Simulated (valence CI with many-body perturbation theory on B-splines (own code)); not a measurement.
Values are calculated unless marked as measured or tabulated.
Ladder of approximations for Ac LI

Method: valence CI with perturbative core correlation (CI+MBPT): three valence electrons over a frozen Dirac-Fock core [Kr], a basis of 9 s, 9 p, 10 d, 8 f, 5 g, 3 h, 1 i functions for each j, with the one-electron correlation potential Σ1, the two-electron term Σ2, the three-electron term Σ3, Breit, model QED; selected CI, second order for the rest (own B-spline code, finite nucleus).

No measured spectrum was set against this ion. As an estimate, large intervals hold to a few tenths of a per cent, small ones and those within an open d or f shell to about a per cent. Only levels of the ground parity were solved; by the run's estimate the other parity begins above the list, which can be wrong where configurations are misplaced.

Each rung adds one term. CI alone is the Dirac-Coulomb CI over the frozen core; QED comes last and gives the full result, which names the levels. Energies are above (4d3/2^3) J=3/2 on the same rung, in cm⁻¹.

Levels are named by their leading jj configuration (3d3/2^4 stands for four electrons in 3d with j = 3/2), which in mixed levels can hold well under half, so a name can repeat and another be missing. Letters in brackets count levels of one name in rising energy.

```
                    Level  CI alone     + Σ1     + Σ2     + Σ3  + Breit     Full
(4d3/2^2 4d5/2) J=5/2 [a]    367993   369232   369963   370082   362801   363791
    (4d3/2^2 4d5/2) J=3/2    390738   391968   391803   392342   385533   386515
    (4d3/2^2 4d5/2) J=9/2    416680   417944   415532   415531   406166   407154
    (4d3/2^2 4d5/2) J=7/2    415841   417108   415547   415347   406651   407649
    (4d3/2^2 4d5/2) J=1/2    414339   415573   414869   415414   408295   409281
(4d3/2^2 4d5/2) J=5/2 [b]    512339   513607   511383   510952   503786   504795
(4d3/2 4d5/2^2) J=7/2 [a]    772763   775231   776410   776487   761736   763711
    (4d3/2 4d5/2^2) J=9/2    796962   799454   799229   799376   783339   785324
(4d3/2 4d5/2^2) J=3/2 [a]    810068   812534   814073   813913   800204   802182
    (4d3/2 4d5/2^2) J=1/2    823132   825603   826381   826832   812790   814771
(4d3/2 4d5/2^2) J=5/2 [a]    827819   830276   829511   829069   815020   816987
   (4d3/2 4d5/2^2) J=11/2    839697   842208   839473   839452   822278   824261
(4d3/2 4d5/2^2) J=5/2 [b]    869621   872124   870598   869996   855285   857277
(4d3/2 4d5/2^2) J=7/2 [b]    871770   874260   871685   871330   855940   857916
(4d3/2 4d5/2^2) J=3/2 [b]    949224   951715   952337   951565   938036   940029
          (4d5/2^3) J=9/2   1199200  1202920  1204400  1204240  1181740  1184710
          (4d5/2^3) J=3/2   1250230  1253920  1255110  1254810  1233920  1236880
          (4d5/2^3) J=5/2   1290160  1293840  1296930  1296050  1275400  1278360
```

**Question.** How does the ionisation energy move along the ladder, and which term matters most?

**Answer.** CI alone 2831.5, + Σ1 2834.6, + Σ2 2836.5, + Σ3 2836.5, + Breit 2834.0, + QED 2834.2 eV. The largest step is Σ1, 3.1 eV. NIST lists 2833 ± 4 eV (theoretical).

Time and hardware: the run behind this took 58 s on one thread of Arm Neoverse V1. The host was shared, so the time is rough.
